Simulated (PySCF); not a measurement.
Geometries of 2 isomers of C4H5Br, from PySCF, PBE0-D3(BJ)/def2-SVP geometry optimisation, gas phase. One conformer each, no zero-point energy, no frequencies.

Question: Which is lower in electronic energy at this level?
A.
```xyz
10
angstrom
C     -1.166   -0.601   -0.117
C     -0.145    0.433    0.292
C      1.262    0.050    0.729
C      1.141    0.606   -0.436
Br     1.923    1.188   -1.996
H     -1.866   -0.190   -0.863
H     -1.764   -0.931    0.747
H     -0.680   -1.485   -0.556
H     -0.591    1.332    0.752
H      1.861   -0.406    1.512
```
B.
```xyz
10
angstrom
C      2.323    0.133   -0.081
C      1.078   -0.157   -0.423
C     -0.010   -1.134   -0.533
C     -0.204    0.323   -0.915
Br    -1.291    1.469    0.173
H      2.697    1.158   -0.149
H      3.004   -0.639    0.287
H     -0.007   -1.871   -1.344
H     -0.482   -1.481    0.394
H     -0.320    0.575   -1.974
```

Answer: B. That is `C=C1C[C@H]1Br`, 13.9 kcal/mol below the other.

```json
{"SMILES": "C=C1C[C@H]1Br", "atoms numbered as above": "[CH2:1]=[C:2]1[CH2:3][C@H:4]1[Br:5]", "E (Eh)": "-2728.61525", "relative (kcal/mol)": "0.0", "relative (kJ/mol)": "0.0", "dipole (D)": "1.73"}
{"SMILES": "C[C@H]1C=C1Br", "atoms numbered as above": "[CH3:1][C@H:2]1[CH:3]=[C:4]1[Br:5]", "E (Eh)": "-2728.59313", "relative (kcal/mol)": "13.9", "relative (kJ/mol)": "58.1", "dipole (D)": "0.95"}
```

Cost: of two timed runs behind this (PBE0-D3(BJ)/def2-SVP geometry optimisation; inputs of 10 atoms), the shorter took 30 s of wall time and the longer 51 s, on one thread (processor not recorded).
